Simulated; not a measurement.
All-electron atom: Th VI in [Hg] 6p5.

Calculated with a radial shooting solver on a logarithmic mesh with Libxc functionals: Dirac Kohn-Sham, PBE, spin-unpolarised, spherical densities, point nucleus; open shells fill j = l - 1/2 first.

Energy parts (Ry):
part                        energy
total                  -53063.9677
kinetic                 64370.1829
electron-nucleus      -136074.5973
Hartree                 19556.5856
exchange-correlation     -916.1389

Orbitals (lengths in bohr, moments of r in powers of bohr; r(max) is where P^2 peaks; r(90%) holds 90 % of the orbital's charge):
orbital	occ.	eigenvalue (Ry)	r(max)	r(90%)
1s1/2	2	-8074.915	0.008434	0.0260
2s1/2	2	-1498.508	0.05016	0.0923
2p1/2	2	-1443.695	0.03601	0.0801
2p3/2	4	-1191.234	0.04469	0.0933
3s1/2	2	-378.0954	0.1414	0.224
3p1/2	2	-353.2823	0.1311	0.216
3p3/2	4	-295.4545	0.1484	0.241
3d3/2	4	-255.9978	0.1144	0.216
3d5/2	6	-244.1391	0.1190	0.223
4s1/2	2	-97.65433	0.3154	0.475
4p1/2	2	-86.56785	0.3116	0.479
4p3/2	4	-71.66290	0.3455	0.529
4d3/2	4	-53.95622	0.3337	0.540
4d5/2	6	-51.20092	0.3436	0.556
4f5/2	6	-27.97874	0.2942	0.572
4f7/2	8	-27.27617	0.2985	0.580
5s1/2	2	-24.18734	0.6606	0.985
5p1/2	2	-19.97047	0.6818	1.04
5p3/2	4	-16.54968	0.7534	1.15
5d3/2	4	-10.38651	0.8207	1.33
5d5/2	6	-9.88075	0.8444	1.37
6s1/2	2	-6.66966	1.402	2.11
6p1/2	2	-5.39729	1.521	2.33
6p3/2	3	-4.74106	1.685	2.57

The highest occupied level is 6p3/2 at -64.505 eV. The density falls to 0.001 e/bohr^3 at r = 3.36 bohr. Summed over all electrons, <r^2> = 42.48 bohr^2, which gives a Langevin (diamagnetic) susceptibility term of -33.6 x 10^-6 cm^3/mol.

The calculation behind this took 0.15 s (wall time) on one thread (processor not recorded).
